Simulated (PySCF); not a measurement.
Ionisation energy of Hs⁷⁷⁺ by level of theory

Hs⁷⁷⁺ [Ar] 3d10 4s2 4p1 (2P) → Hs⁷⁸⁺ [Ar] 3d10 4s2 (1S), as a difference of total energies. Calculation: PySCF 2.14, in an uncontracted even-tempered set (17 s from 15 bohr⁻², ratio 2.5; 14 p from 19 bohr⁻², ratio 2.5; 7 d from 34 bohr⁻², ratio 2.5; 4 f from 87 bohr⁻², ratio 2.7; 4 g from 130 bohr⁻², ratio 2.7); the spin-free X2C one-electron Hamiltonian (Gaussian nucleus). Correlated levels: outer shells: [Ne] frozen; virtual orbitals above 40 to 60 times the deepest correlated orbital energy dropped. The calculations carry no spin-orbit coupling.

```json
{"method": "UHF", "ionisation energy (eV)": "6377.9"}
{"method": "MP2 (outer shells)", "ionisation energy (eV)": "6379.1"}
{"method": "SCS-MP2 (outer shells)", "ionisation energy (eV)": "6378.9"}
{"method": "CCSD (outer shells)", "ionisation energy (eV)": "6379.1"}
{"method": "CCSD(T) (outer shells)", "ionisation energy (eV)": "6379.1"}
```

Breit and QED terms and the two-electron picture change are absent.

The reference lies between the lowest fine-structure levels, while these numbers refer to the centres of the terms.

For comparison: 6950 ± 120 eV (theoretical estimate listed by NIST; NIST Atomic Spectra Database, ionization energies).
